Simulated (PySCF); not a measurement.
Here is a job for PySCF on dichlorosilane, SiH2Cl2, in a triplet state. This is an excited state: the molecule's ground state is a closed-shell singlet.
```python
from pyscf import gto, scf

mol = gto.Mole()
mol.atom = '''
    Si   -0.004989   -0.222946   -0.215868
    Cl    2.170841   -0.048922    0.184307
    Cl   -2.170866    0.185619    0.042426
    H     0.019535    0.859563    0.823128
    H     0.050739   -0.062167   -1.655437
'''
mol.basis = 'sto-3g'
mol.charge = 0
mol.spin = 2
mol.verbose = 4
mol.build()

mf = scf.UHF(mol)
mf.kernel()
```

**Question.** What <S^2> does HF/STO-3G in PySCF give?

**Answer.** 2.033

**Question.** What is the computed HOMO energy (HF/STO-3G)?

**Answer.** -7.78 eV

**Question.** Give the nuclear repulsion energy at the level HF/STO-3G.

**Answer.** 172.7489 Eh

**Question.** What is the computed Mulliken (on the basis functions themselves) charges in atom order (HF/STO-3G)?

**Answer.** Si1 0.69, Cl2 -0.30, Cl3 -0.30, H4 0.02, H5 -0.10

These values belong to the state on which the SCF converged, which isn't shown to be the lowest triplet.
